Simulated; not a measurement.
Reaction (formal exchange of groups at the Si–C bond): `OC(O)C[SiH3]` + `COC(=O)O` → `O=C(O)O[SiH3]` + `CCC(O)O`

Computed with an electronic-structure code on PBE0-D4/def2-TZVP structures; ΔE is electronic, products minus reactants. CBS: MP2 limit from def2 TZ/QZ plus the TZ coupled-cluster correction, frozen cores. DFT in def2-TZVPP. Each species was taken in one conformer, which may not be the lowest.

`OC(O)C[SiH3]`:

```xyz
13

O    -1.256    0.467    1.370
C    -0.507    1.026    0.330
O     0.796    1.345    0.749
C    -0.368    0.104   -0.866
Si    0.746   -1.384   -0.542
H    -0.859   -0.382    1.597
H    -1.057    1.936    0.062
H     0.725    1.908    1.526
H    -1.362   -0.239   -1.162
H     0.049    0.662   -1.710
H     0.454   -2.437   -1.551
H     0.452   -1.962    0.803
H     2.187   -1.043   -0.607
```

`COC(=O)O`:

Cartesian coordinates in Å:
```
C 0.676 0.876 -0.838
O -0.434 0.615 0.016
C -0.441 -0.594 0.557
O 0.381 -1.453 0.391
O -1.525 -0.707 1.328
H 0.535 1.892 -1.198
H 1.612 0.793 -0.285
H 0.691 0.173 -1.672
H -1.495 -1.595 1.702
```

`O=C(O)O[SiH3]`:

Z-matrix (Å, degrees):
```
Si
O 1 1.693
H 1 1.479 2 102.7
H 1 1.479 2 110.1 3 -118.2
H 1 1.479 2 110.1 3 118.2
C 2 1.322 1 117.1 3 180.0
O 6 1.331 2 110.3 1 -180.0
O 6 1.204 2 124.8 1 0.0
H 7 0.965 6 106.4 2 180.0
```

`CCC(O)O`:

Z-matrix (Å, degrees):
```
C
C 1 1.517
H 1 1.093 2 111.2
H 1 1.092 2 111.0 3 119.8
H 1 1.092 2 111.2 3 -119.8
C 2 1.513 1 112.9 3 61.5
H 2 1.093 1 110.8 3 -59.7
H 2 1.097 1 110.9 3 -177.6
O 6 1.402 2 113.1 1 60.4
O 6 1.402 2 107.2 1 -176.7
H 6 1.098 2 110.4 1 -55.8
H 9 0.964 6 107.4 2 57.3
H 10 0.962 6 107.5 2 179.6
```

| species | B2PLYP energy (Eh) |
| --- | --- |
| `OC(O)C[SiH3]` | -520.77542 |
| `COC(=O)O` | -304.23041 |
| `O=C(O)O[SiH3]` | -555.56782 |
| `CCC(O)O` | -269.48822 |

Task: Work out ΔE.

Result: ΔE = (-555.56782) + (-269.48822) − (-520.77542) − (-304.23041) = -0.05021 Eh = -131.8 kJ/mol. CCSD(T)/CBS gives -131.9 kJ/mol.

Largest T1 diagnostic among the species: 0.014.

In def2-TZVPP, CCSD(T) changes the Hartree–Fock value by +11.9 kJ/mol (the triples alone add +2.6 kJ/mol) and MP2 changes it by +6.3 kJ/mol. From PBE to PBE0 (25 % exact exchange), in def2-TZVPP and without D4, ΔE moves by −5.7 kJ/mol.

Wall times of runs on species here (9 to 13 atoms): PBE0-D4/def2-TZVPP single point (4 runs), 1.2 to 5.5 s each; PBE0-D4/def2-TZVP relaxation (4 runs), 9 to 40 s each; PBE0-D4/def2-TZVP vibrational analysis (3 runs), 49 s to 3.5 min each; CCSD(T)/def2-TZVPP single point (4 runs), 45 s to 4.7 min each. They ran on 2 to 4 threads of AMD EPYC 9R14 or Arm Neoverse V1 (where recorded). Some hosts were shared, and the program was a development build.
